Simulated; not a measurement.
`[F][GeH2][C](F)(F)F` → `FC(F)(F)F` + `[GeH2]`  (germylene formation by 1,1-elimination)

Gas-phase electronic energies from the program, PBE0-D4/def2-TZVP geometries. CBS: MP2 limit from def2 TZ/QZ plus the TZ coupled-cluster correction, frozen cores. DFT in def2-TZVPP. B3LYP here is the variant with VWN-RPA as its local correlation; programs differ in this. For Ge outer-core shells are correlated without core-valence functions, which leaves a few kJ/mol of doubt a bond. Scalar relativity is left out up to krypton.

CCSD(T)/CBS gives +2.17 eV.

(1) Another level gave +2.06 eV. Which?
A. LDA (SPW92)/def2-TZVPP
B. CCSD(T)/def2-TZVPP
C. B3LYP-D4/def2-TZVPP
D. r2SCANh/def2-TZVPP

Largest T1 diagnostic among the species: 0.013.

Answers

(1) C. B3LYP-D4 2.06, CCSD(T)/def2-TZVPP 2.16, LDA (SPW92) 2.31, r2SCANh 2.21 eV.

From r2SCAN to r2SCAN0 (25 % exact exchange), in def2-TZVPP and without D4, ΔE moves by −0.08 eV. In def2-TZVPP, CCSD(T) changes the Hartree–Fock value by +0.42 eV (the triples alone add +0.06 eV) and MP2 changes it by +0.62 eV.

CCSD(T)/CBS has its own doubt, a few kJ/mol and more with outer-core shells, so smaller differences from it don't rank the levels.

Wall times of runs on species here (3 to 8 atoms): PBE0-D4/def2-TZVPP single point (3 runs), 0.55 to 2.8 s each; PBE0-D4/def2-TZVP vibrational analysis (3 runs), 3 s to 2.3 min each. They ran on 2 to 4 threads of Arm Neoverse V1 (where recorded). Some hosts were shared, so the times are rough. The program was a development build.
